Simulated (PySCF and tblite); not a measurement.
Values are calculated unless marked as measured or tabulated.
System: CH₇B₂NO, numbered as in [BH2:1][NH:2][BH:3][O:4][CH3:5].

For the rotation about the B1–N2 bond (torsion H–B1–N2–B3 from 0° to 180°, rising): electronic barrier 23.79 kcal/mol, zero-point change -1.88 kcal/mol, thermal and entropy terms at 350 K a further 0.01 kcal/mol (symmetry numbers apart). The minimum is Cs, the saddle Cs. Geometries: B3LYP-D3(BJ)/def2-SVP; energies: PBE0/pcSseg-1 + D3(BJ), IEF-PCM chloroform; zero-point and thermal terms from GFN2-xTB harmonic modes (soft modes blended into free rotors). Rates follow Eyring's equation with the number of equivalent paths and no tunnelling. Run with tblite and PySCF.

**Question.** How many equivalent paths lead out of the minimum?

**Answer.** 2: the symmetry number of the minimum is 1, that of the saddle displaced along its mode 1, and the displaced saddle is chiral while the minimum is not, which doubles the count.

**Question.** Work out the rate at 350 K.

**Answer.** ΔG‡ = 21.92 kcal/mol; k_B T/h = 7.3×10¹² s⁻¹; exp(−ΔG‡/RT) = 2.1×10⁻¹⁴; times 2 gives k = 0.3 s⁻¹. Wigner's tunnelling factor for the 724i cm⁻¹ mode would be 1.37.

Run time: the calculation behind this (12 atoms in its input) took 2 min of wall time on one thread of Intel Xeon Platinum 8259CL, with a peak memory of 0.57 GiB. The host was shared with other jobs.
